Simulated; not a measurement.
`FC1C(F)(F)C1(F)F` and `FC1(F)CC1(F)F` differ in one atom or group.

PBE0-D4/def2-TZVP geometries, multiplicity 1.

```json
{"property": "HOMO energy (PBE/def2-TZVPP) / eV", "`FC1C(F)(F)C1(F)F`": "-7.24"}
{"property": "LUMO energy (B3LYP/def2-TZVPP) / eV", "`FC1C(F)(F)C1(F)F`": "-0.42"}
{"property": "zero-point energy (PBE0-D4/def2-TZVP) / kJ/mol", "`FC1C(F)(F)C1(F)F`": "111.6"}
{"property": "HOMO–LUMO gap (B3LYP/def2-TZVPP) / eV", "`FC1C(F)(F)C1(F)F`": "8.32"}
{"property": "size of the dipole moment (ωB97M-V/def2-TZVPP) / D", "`FC1C(F)(F)C1(F)F`": "1.43"}
{"property": "LUMO energy (ωB97M-V/def2-TZVPP) / eV", "`FC1C(F)(F)C1(F)F`": "2.00"}
```

Question: Give the same properties after the change, and the shifts. (Estimate.)

Answer: the program gave:
```json
{"property": "HOMO energy (PBE/def2-TZVPP) / eV", "`FC1(F)CC1(F)F`": "-7.01", "shift": "0.23"}
{"property": "LUMO energy (B3LYP/def2-TZVPP) / eV", "`FC1(F)CC1(F)F`": "0.62", "shift": "1.04"}
{"property": "zero-point energy (PBE0-D4/def2-TZVP) / kJ/mol", "`FC1(F)CC1(F)F`": "131.4", "shift": "19.8"}
{"property": "HOMO–LUMO gap (B3LYP/def2-TZVPP) / eV", "`FC1(F)CC1(F)F`": "9.09", "shift": "0.77"}
{"property": "size of the dipole moment (ωB97M-V/def2-TZVPP) / D", "`FC1(F)CC1(F)F`": "2.05", "shift": "0.62"}
{"property": "LUMO energy (ωB97M-V/def2-TZVPP) / eV", "`FC1(F)CC1(F)F`": "2.99", "shift": "0.99"}
```

With PBE0 the HOMO rises by 0.28 eV and the LUMO rises by 1.05 eV, so the gap widens by about 0.77 eV. PBE moves the HOMO by 0.23 eV and ωB97M-V by 0.28 eV. Dipoles are sizes alone; their direction can turn.

Positive LUMOs are unbound, so they and the gaps depend on the basis.

B3LYP here is the variant with VWN-RPA as its local correlation; programs differ in this.

Wall times of runs on species here (9 atoms): PBE0-D4/def2-TZVPP single point (2 runs), 2.8 to 3.4 s each; B97M-V/def2-TZVPP single point (2 runs), 8.5 to 11 s each; wB97M-V/def2-TZVPP single point (2 runs), 11 to 13 s each; PBE0-D4/def2-TZVP relaxation (2 runs), 22 to 28 s each; PBE0-D4/def2-TZVP vibrational analysis (2 runs), 2.6 to 3.2 min each. They ran on 4 threads of Arm Neoverse V1. The hosts were shared, so the times are rough. The program was a development build.
